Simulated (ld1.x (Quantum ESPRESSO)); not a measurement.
Scattering properties, RRKJ potential for Lu

ld1.x (Quantum ESPRESSO) 7.5 input, shortened:

```
&input
   title='Lu', zed=71., rel=1, dft='PZ', iswitch=3,
   config='[Xe] 4f14 5d0 6s0 6p0'
 /
 &inputp
   pseudotype=2, tm=.false., rho0=0.005, lloc=2,
   nlcc=.true., new_core_ps=.true., rcore=0.45
 /
4
5S  1  0   2.00   0.00  1.80  1.80  0.0
5P  2  1   6.00   0.00  1.80  1.80  0.0
4F  4  3  14.00   0.00  0.65  0.65  0.0
5D  3  2   0.00   0.00  1.90  1.90  0.0
 &test
   configts(1)='4f14 5s2 5p6 5d0 6s0 6p0'
 /
```

The phase is arctan(r·u′/u) with u = r·R(r), unwrapped; energies in Ry, scanned from -8 to 5 Ry. A pole is an energy at which the radial function vanishes at the test radius. The pseudo phase is shifted by a multiple of π to meet the all-electron one at the reference energy, and phase errors are pseudo minus all-electron; the curves can meet again beyond the range given. Levels narrower than the energy grid can be missing from the lists of poles.

```json
{"channel": "s", "radius (bohr)": "2.05", "reference energy (Ry)": "-6.47", "poles, all-electron": "-6.07", "poles, pseudo": "-6.06", "unbroken range about the reference energy with phases within 0.05 rad": "below -2.2", "phase error 1 Ry above the reference energy (rad)": "+0.004"}
{"channel": "p", "radius (bohr)": "2.05", "reference energy (Ry)": "-4.28", "poles, all-electron": "-3.41", "poles, pseudo": "-3.49, 0.71", "unbroken range about the reference energy with phases within 0.05 rad": "below -2.7", "phase error 1 Ry above the reference energy (rad)": "-0.021"}
{"channel": "d", "radius (bohr)": "2.05", "reference energy (Ry)": "-1.86", "poles, all-electron": "0.41", "poles, pseudo": "0.39", "unbroken range about the reference energy with phases within 0.05 rad": "below 4.0", "phase error 1 Ry above the reference energy (rad)": "-0.001"}
{"channel": "f", "radius (bohr)": "2.05", "reference energy (Ry)": "-2.69", "poles, all-electron": "-2.60", "poles, pseudo": "-2.60", "unbroken range about the reference energy with phases within 0.05 rad": "below -0.2", "phase error 1 Ry above the reference energy (rad)": "+0.010"}
```

A Bessel basis up to 400 Ry misses an occupied level by 0.06 Ry, so cutoffs were not judged. Note: ghost state, extra bound levels that the all-electron valence spectrum of the same l lacks: s at -326.0 eV (other channels not judged).

Phases in the s channel:

```csv
E (Ry),all-electron,pseudo
-8.00,1.251,1.255
-7.52,1.160,1.165
-7.04,0.808,0.820
-6.56,-1.148,-1.148
-6.08,-1.566,-1.564
-5.60,-1.669,-1.666
-5.12,-1.723,-1.718
-4.64,-1.762,-1.755
-4.16,-1.797,-1.786
-3.68,-1.833,-1.818
-3.20,-1.873,-1.852
-2.72,-1.922,-1.891
-2.24,-1.986,-1.940
-1.76,-2.077,-2.003
-1.28,-2.217,-2.090
-0.80,-2.451,-2.220
-0.32,-2.860,-2.426
0.16,-3.427,-2.764
0.64,-3.896,-3.250
1.12,-4.172,-3.720
1.60,-4.333,-4.036
2.08,-4.434,-4.229
2.56,-4.502,-4.350
3.04,-4.552,-4.432
3.52,-4.590,-4.491
4.00,-4.621,-4.535
4.48,-4.646,-4.569
4.96,-4.667,-4.597
```

Run time: the calculation behind this took 5.4 s of wall time on one thread (processor not recorded).
